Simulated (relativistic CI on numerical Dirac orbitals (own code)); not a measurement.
Calculated levels, Pa XVIII

These numbers are calculated, not measured: Dirac-Coulomb-Breit CI, orbitals from a KLI potential per configuration, QED by a radiative potential, unscaled Slater integrals (own radial code, finite nucleus).

Configuration list (outside the closed core [Kr] 4d10 4f14): 5s2.5p6.5d6, 5s2.5p6.5d5.5f, 5s2.5p5.5d7, 5s2.5p6.5d5.6s, 5s2.5p4.5d8, 5s2.5p6.5d5.5g, 5s2.5p6.5d5.6p, 5s.5p6.5d7, 5s2.5p6.5d4.6s2, 5s2.5p6.5d4.5f.6s, 5s2.5p6.5d5.6d, 5p6.5d8, 5s2.5p6.5d5.7s, 5s.5p6.5d5.6s2, 5s.5p6.5d6.6s, 5p6.5d7.6s. Levels of other configurations are missing.

The lowest level is 5s2.5p6.5d6 5D_4, with 41 % of that term; Hund's rules for 5s2.5p6.5d6 give 5D with J = 4, in agreement.

```
No.   Configuration  Term  J  E (cm⁻¹)   %  Landé g  Lifetime (s)     jj configuration (%)
  1     5s2.5p6.5d6    5D  4         0  41    1.297                           5d5/2^2 (93)
  2     5s2.5p6.5d6    3P  2     11144  42    1.316      6.69e+02             5d5/2^2 (93)
  3     5s2.5p6.5d6    3P  0     35470  46               4.07e+00             5d5/2^2 (81)
  4     5s2.5p6.5d6    5D  3     56174  71    1.392      1.99e-04     5d3/2^3 5d5/2^3 (93)
  5     5s2.5p6.5d6    5D  1     63115  56    1.349      1.94e-04     5d3/2^3 5d5/2^3 (94)
  6     5s2.5p6.5d6    5D  4     63278  39    1.161      1.88e-04     5d3/2^3 5d5/2^3 (91)
  7     5s2.5p6.5d6    3G  5     78421  60    1.132      8.08e-04    5d3/2^3 5d5/2^3 (100)
  8     5s2.5p6.5d6    3H  6     80562  71    1.117      1.92e+00     5d3/2^3 5d5/2^3 (99)
  9     5s2.5p6.5d6    3F  2     85841  50    0.956      2.49e-04     5d3/2^3 5d5/2^3 (92)
 10     5s2.5p6.5d6    3G  3     88475  29    1.055      3.06e-04     5d3/2^3 5d5/2^3 (96)
 11     5s2.5p6.5d6    3P  0    104424  79               1.10e-03     5d3/2^3 5d5/2^3 (76)
 12     5s2.5p6.5d6    3D  2    106916  37    1.139      4.78e-04     5d3/2^3 5d5/2^3 (75)
 13     5s2.5p6.5d6    3P  1    107911  52    1.092      3.24e-04     5d3/2^3 5d5/2^3 (92)
 14     5s2.5p6.5d6    1G  4    110684  37    1.044      2.48e-03     5d3/2^3 5d5/2^3 (90)
 15     5s2.5p6.5d6    3F  3    115495  53    1.073      4.68e-04     5d3/2^3 5d5/2^3 (98)
 16     5s2.5p6.5d6    5D  2    126047  49    1.435      8.01e-05     5d3/2^2 5d5/2^4 (88)
 17     5s2.5p6.5d6    5D  0    130876  56               6.82e-05     5d3/2^2 5d5/2^4 (91)
 18     5s2.5p6.5d6    3H  4    139410  41    1.094      8.59e-05     5d3/2^2 5d5/2^4 (96)
 19     5s2.5p6.5d6    3D  3    144271  30    1.202      9.61e-05     5d3/2^2 5d5/2^4 (88)
 20     5s2.5p6.5d6    3H  5    147606  60    1.099      1.68e-04    5d3/2^2 5d5/2^4 (100)
 21     5s2.5p6.5d6    3G  3    155198  45    0.955      1.46e-04     5d3/2^2 5d5/2^4 (97)
 22     5s2.5p6.5d6    1I  6    156650  71    1.047      2.43e-04     5d3/2^2 5d5/2^4 (99)
 23     5s2.5p6.5d6    3P  1    160441  52    1.056      1.17e-04     5d3/2^2 5d5/2^4 (90)
 24     5s2.5p6.5d6    3F  2    166315  33    1.058      1.38e-04     5d3/2^2 5d5/2^4 (91)
 25     5s2.5p6.5d6    1G  4    167024  54    1.059      1.65e-04     5d3/2^2 5d5/2^4 (91)
 26     5s2.5p6.5d6    3F  2    184134  72    0.845      9.08e-05     5d3/2^2 5d5/2^4 (95)
 27     5s2.5p6.5d6    3F  4    192284  62    1.159      1.26e-04     5d3/2^2 5d5/2^4 (93)
 28     5s2.5p6.5d6    3P  1    205111  66    1.499      3.75e-05       5d3/2 5d5/2^5 (97)
 29     5s2.5p6.5d6    1D  2    222479  83    1.025      1.25e-04     5d3/2^2 5d5/2^4 (93)
 30     5s2.5p6.5d6    1G  4    231479  47    1.026      5.41e-05       5d3/2 5d5/2^5 (91)
 31     5s2.5p6.5d6    3P  2    238280  38    1.216      5.73e-05       5d3/2 5d5/2^5 (93)
 32     5s2.5p6.5d6    3F  3    241788  41    1.066      6.37e-05       5d3/2 5d5/2^5 (94)
 33     5s2.5p6.5d6    1S  0    244465  71               7.92e-05     5d3/2^2 5d5/2^4 (77)
 34     5s2.5p6.5d6    3P  0    301116  50               2.75e-05             5d5/2^6 (82)
 35  5s2.5p6.5d5.6s    5P  3    715724  32    1.608      3.77e-07            5d5/2 6s (79)
 36  5s2.5p6.5d5.6s    3P  2    730677  20    1.191      1.28e-07            5d5/2 6s (94)
 37  5s2.5p6.5d5.6s    7S  3    766281  37    1.434      2.86e-07  5d3/2^3 5d5/2^2 6s (68)
 38  5s2.5p6.5d5.6s    5S  2    779022  35    1.185      1.20e-07  5d3/2^3 5d5/2^2 6s (93)
 39  5s2.5p6.5d5.6s    5G  4    789577  32    1.282      2.63e-07  5d3/2^3 5d5/2^2 6s (97)
 40  5s2.5p6.5d5.6s    5D  2    793700  36    1.460      1.87e-07  5d3/2^3 5d5/2^2 6s (93)
 41  5s2.5p6.5d5.6s    5G  6    795131  46    1.218      2.19e-07  5d3/2^3 5d5/2^2 6s (94)
 42  5s2.5p6.5d5.6s    5D  1    796226  34    1.349      2.21e-07  5d3/2^3 5d5/2^2 6s (94)
 43  5s2.5p6.5d5.6s    5G  5    798448  41    1.186      2.57e-07  5d3/2^3 5d5/2^2 6s (92)
 44  5s2.5p6.5d5.6s    5G  3    799843  31    1.041      1.32e-07  5d3/2^3 5d5/2^2 6s (91)
 45     5s2.5p5.5d7   5G°  6    804659  74    1.288      8.05e-10     5p3/2^3 5d5/2^3 (88)
```

Energies count from the lowest computed level; ° marks odd parity; lifetimes are radiative, by E1, M1, E2, M2 decay to levels of this space only. Filled j subshells are mostly left out of the jj labels.

The mean weight of the leading LS term, summed over parents, in these 45 levels is 49 %, and that of the leading jj configuration (from the same eigenvectors) 91 %, so jj coupling describes them better and the LS labels are nominal.

At this charge energies of transitions that change n are usually good to better than 1 %, and those within a shell (Δn = 0) to a few per cent. Terms inside the open d or f shell come out 10 to 20 % too wide with unscaled integrals.

LS names give the leading component of a level, which can be under half, so a name can repeat, a term be missing and a line seem to break the LS rules.

Timing: the run behind this took 4.3 s of wall time on one thread (processor not recorded).
